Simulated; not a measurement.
## Relaxing a trial structure of C2HAlO

The starting geometry of this gas-phase singlet was optimised with GFN2-xTB.

```tsv
atom	x (Å)	y (Å)	z (Å)
C	0.3165	0.8244	-0.0653
C	-0.5798	-0.0486	0.1591
Al	0.8919	-0.3869	1.6576
O	-0.7043	-0.9704	1.0342
H	0.4588	1.6065	-0.7785
```

Q: Predict what it relaxes into with PBE0-D3(BJ)/pcseg-1.

A: 2 bonds break, leaving `O=C=[CH][Al]`. Contacts that open: C2–Al3 (2.13 → 2.91 Å), Al3–O4 (1.81 → 3.86 Å).

The energy falls by 0.92 eV over 17 steps:

| step | E − E(last) (eV) |
| --- | --- |
| 1 | 0.915 |
| 3 | 0.653 |
| 5 | 0.571 |
| 6 | 0.512 |
| 8 | 0.316 |
| 10 | 0.034 |
| 12 | 0.004 |
| 13 | 0.000 |
| 15 | 0.000 |
| 17 | 0.000 |

Final geometry (Å):

```csv
atom,x (Å),y (Å),z (Å)
C,0.3622,0.5483,0.2613
C,-0.6852,-0.2359,0.2762
Al,1.8424,0.3803,1.5820
O,-1.5654,-0.9919,0.3906
H,0.4292,1.3244,-0.5029
```

Frequencies at the end are all real (lowest 119 cm⁻¹). Run with an electronic-structure code, 29 s on 1 thread of Arm Neoverse V1, on a shared host.
